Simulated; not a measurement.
All-electron atom: the beryllium ion Be2+ in [He].

Method: Dirac Kohn-Sham, revPBE, spin-unpolarised, spherical densities, point nucleus; computed with a radial shooting solver on a logarithmic mesh with Libxc functionals.

Energy parts (hartree):
| part | energy |
|---|---|
| total | -13.65559 |
| kinetic | 13.61730 |
| electron-nucleus | -29.49843 |
| Hartree | 4.53699 |
| exchange-correlation | -2.31145 |

Orbitals (lengths in bohr, moments of r in powers of bohr; <r^-3> diverges for s and p1/2):
| orbital | occ. | eigenvalue (hartree) | <r> | <r^2> | <r^-3> | small-component weight |
|---|---|---|---|---|---|---|
| 1s1/2 | 2 | -4.86729 | 0.4169 | 0.2364 | - | 1.81e-04 |

The highest occupied level is 1s1/2 at -132.45 eV. The density falls to 0.001 e/bohr^3 at r = 1.47 bohr. For comparison, the ionisation energy in NIST's Atomic Spectra Database is 153.90 eV (theoretical). In exact Kohn-Sham theory the highest level is minus the ionisation energy, but local and semilocal functionals leave it too shallow, through self-interaction and a potential that decays too fast; potentials with the right tail come closer. Summed over all electrons, <r^2> = 0.4729 bohr^2, which gives a Langevin (diamagnetic) susceptibility term of -0.375 x 10^-6 cm^3/mol.

Time and hardware: the run behind this took 0.03 s on one thread (processor not recorded).
